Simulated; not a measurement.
Abridged output of a molecular run:

```
Functional definition: HF
2627 factors; integrals over basis functions are off by at most 1.5e-3 eV
mean field evaluation 1: about -80849.2341 eV, gradient 6.0e1 eV
mean field evaluation 2: about -80849.5629 eV, gradient 6.0e1 eV
mean field evaluation 4: about -80858.2928 eV, gradient 7.4e0 eV
mean field evaluation 8: about -80858.4790 eV, gradient 6.1e-1 eV
mean field evaluation 16: about -80858.4820 eV, gradient 1.3e-6 eV
mean field -80858.48196880 eV, -2971.4944045059 hartree, gradient 1.3e-6 eV, S^2 0.000000; 0 other end points of the search recorded, 0 dependent functions left out; unrestricted orbitals would lower it
21 core orbitals not correlated: weight in the atoms' cores, before any rotation towards them, 1.000 or more for the frozen orbitals, at most 0.000 for the correlated occupied ones
reference -80858.48196880 eV, -2971.4944045059 hartree; 41, 41 occupied and 198, 198 virtual orbitals, 2627 factors
second order -54.29790938 eV of doubles, -0.00000000 eV of singles
cycle   1  -54.50864480 eV  change   -2.1e-1 eV  update   1.8e-1
cycle   2  -55.97019469 eV  change    -1.5e0 eV  update   5.5e-2
cycle   3  -56.33126037 eV  change   -3.6e-1 eV  update   2.8e-2
cycle   4  -56.31722736 eV  change    1.4e-2 eV  update   6.8e-3
cycle   5  -56.31512901 eV  change    2.1e-3 eV  update   3.3e-3
cycle   6  -56.31676561 eV  change   -1.6e-3 eV  update   1.1e-3
cycle   7  -56.31593482 eV  change    8.3e-4 eV  update   5.2e-4
cycle   8  -56.31555124 eV  change    3.8e-4 eV  update   2.3e-4
cycle   9  -56.31563157 eV  change   -8.0e-5 eV  update   9.0e-5
cycle  10  -56.31567710 eV  change   -4.6e-5 eV  update   3.0e-5
perturbative correction -2.05232561 eV, -0.0754215752 hartree
Total energy: -80916.84997152 eV, -2973.6393890424 hartree
```

Its atoms:

Z-matrix (Å, degrees):
```
C
C 1 1.516
H 1 1.091 2 109.8
H 1 1.091 2 110.6 3 -119.9
H 1 1.091 2 110.6 3 119.9
C 2 1.518 1 110.8 3 62.8
C 2 1.518 1 110.8 3 -62.8
O 2 1.465 1 102.5 3 180.0
H 6 1.092 2 110.4 1 58.4
H 6 1.092 2 109.1 1 -60.2
H 6 1.089 2 111.5 1 179.9
H 7 1.092 2 109.1 1 60.0
H 7 1.089 2 111.5 1 179.9
H 7 1.092 2 110.4 1 -58.5
C 8 1.314 2 120.4 1 179.9
O 15 1.201 8 128.6 2 0.1
O 15 1.343 8 106.8 2 -179.9
C 17 1.362 15 120.4 8 179.9
C 18 1.356 17 121.1 15 -179.9
Se 18 1.869 17 126.3 15 0.0
C 19 1.421 18 113.9 17 180.0
H 19 1.082 18 121.9 17 -0.0
C 20 1.859 18 86.1 17 -180.0
H 21 1.083 19 122.2 18 -180.0
H 23 1.080 20 120.4 18 -180.0
```

(1) Which basis set was used?
A. def2-SVP
B. def2-TZVPP
C. def2-QZVPP
D. def2-SVPD

(2) Write the keys of the input that set method, charge and spin (a neutral closed shell needs none for the last two).

Results:

(1) A. It gives 260 functions.

(2) 
```yaml
correlation: {method: ccsd_t}
```

Wall times of runs on this molecule (25 atoms): CCSD(T)/def2-SVP single point, 7 s; CCSD(T)/def2-TZVPP single point, 1.7 min. They ran on one NVIDIA H100 GPU, with 11 threads of AMD EPYC 7R13. The hosts were shared, and the program was a development build.
